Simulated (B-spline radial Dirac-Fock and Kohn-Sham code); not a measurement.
# The Tc-like isoelectronic sequence (43 electrons), Z = 81 to 96

Model: Dirac-Fock (average of configuration) total-energy differences with a finite nucleus, the Breit interaction including its frequency dependence, and self-energy and vacuum-polarisation corrections. Program: an atomic code on a B-spline grid. Binding energies in eV, tabulated ground configurations ([Kr] 4d7 throughout). Correlation and solid-state effects are left out.

| ion | 1s | 3p1/2 | 4p1/2 | outermost level | NIST ionisation energy |
| --- | --- | --- | --- | --- | --- |
| Tl³⁸⁺ | 87187.1 | 5060.3 | 2173.4 | 1813.1 (4d) | 1802 ± 4 |
| Pb³⁹⁺ | 89728.2 | 5263.2 | 2271.1 | 1895.4 (4d) | 1884 ± 4 |
| Bi⁴⁰⁺ | 92319.3 | 5470.9 | 2371.3 | 1979.5 (4d) | 1967 ± 4 |
| Po⁴¹⁺ | 94960.6 | 5683.7 | 2473.9 | 2065.4 (4d) | 2052 ± 4 |
| At⁴²⁺ | 97655.1 | 5901.6 | 2578.9 | 2153.0 (4d) | 2139 ± 4 |
| Rn⁴³⁺ | 100397.7 | 6124.6 | 2686.5 | 2242.4 (4d) | 2227 ± 4 |
| Fr⁴⁴⁺ | 103197.9 | 6352.9 | 2796.6 | 2333.6 (4d) | 2317 ± 4 |
| Ra⁴⁵⁺ | 106052.3 | 6586.7 | 2909.2 | 2426.6 (4d) | 2409 ± 4 |
| Ac⁴⁶⁺ | 108965.5 | 6825.9 | 3024.5 | 2521.3 (4d) | 2503 ± 4 |
| Th⁴⁷⁺ | 111929.9 | 7070.7 | 3142.5 | 2617.9 (4d) | 2598 ± 4 |
| Pa⁴⁸⁺ | 114960.8 | 7321.2 | 3263.1 | 2716.2 (4d) | 2696 ± 4 |
| U⁴⁹⁺ | 118040.8 | 7577.6 | 3386.5 | 2816.3 (4d) | 2794 ± 4 |
| Np⁵⁰⁺ | ? | ? | ? | ? | ? |
| Pu⁵¹⁺ | 124397.8 | 8108.4 | 3641.8 | 3021.9 (4d) | 2997 ± 4 |
| Am⁵²⁺ | 127672.4 | 8383.1 | 3773.7 | 3127.4 (4d) | 3101 ± 4 |
| Cm⁵³⁺ | 131019.6 | 8664.2 | 3908.6 | 3234.7 (4d) | 3207 ± 5 |

Task: Fill in the row of Np⁵⁰⁺.

Result: 1s 121194.9, 3p1/2 7839.9, 4p1/2 3512.7, outermost 2918.2 (4d), NIST 2894 ± 4 eV.

NIST's values are for the lowest levels; a dash marks a value that is missing or belongs to another shell. Their kind here: theoretical. Where a p, d or f shell is open in either ion the computed value averages over both j values and all terms, while the table refers to the lowest levels; that difference holds spin-orbit splitting (largest in heavy or highly charged ions), term energies where several electrons share open shells, and correlation, and it can reach 10 % or more.
